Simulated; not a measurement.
Reactions of C$_{2}$H$_{6}$F$_{2}$Si, SMILES `CC(F)[SiH2]F`.

Gas-phase electronic energies from the program, PBE0-D4/def2-TZVP geometries. CCSD(T)/CBS is the MP2 limit (def2-TZVPP, def2-QZVPP) plus CCSD(T) − MP2 in def2-TZVPP, frozen cores. This one scheme is used for every species. Functionals use def2-TZVPP. Each species was taken in one conformer, which may not be the lowest.

```csv
reaction,CCSD(T)/CBS(def2) (kJ/mol)
`CC(F)[SiH2]F` + HCl → `CC(F)Cl` + `F[SiH3]`,26
`CC(F)[SiH2]F` + `[SiH3]S` → `F[SiH2]S[SiH3]` + `CCF`,-95
`CC(F)[SiH2]F` + `[SiH3]N[SiH3]` → `F[SiH2]N[SiH3]` + `CC(F)[SiH3]`,?
`CC(F)[SiH2]F` + `C#CNC` → `C#CN(C)[SiH2]F` + `CCF`,-96
`CC(F)[SiH2]F` + `[AlH2][SH]` → `F[SiH2][S][AlH2]` + `CCF`,-95
```

Task: Fill in the missing values. (An estimate is asked.)

Result: The calculation gave: `CC(F)[SiH2]F` + `[SiH3]N[SiH3]` → `F[SiH2]N[SiH3]` + `CC(F)[SiH3]`: -25.2 kJ/mol.

Largest T1 diagnostic: 0.012, for `C#CN(C)[SiH2]F`.

Wall-clock times of runs on species here: PBE0-D4/def2-TZVP vibrational analysis (12 runs), 1.5 s to 8.5 min each. They ran on 2 threads of AMD EPYC 7R13 or Arm Neoverse V1 (where recorded), plus one NVIDIA H100 GPU for one of the runs. Some shared hosts and GPUs; development build.
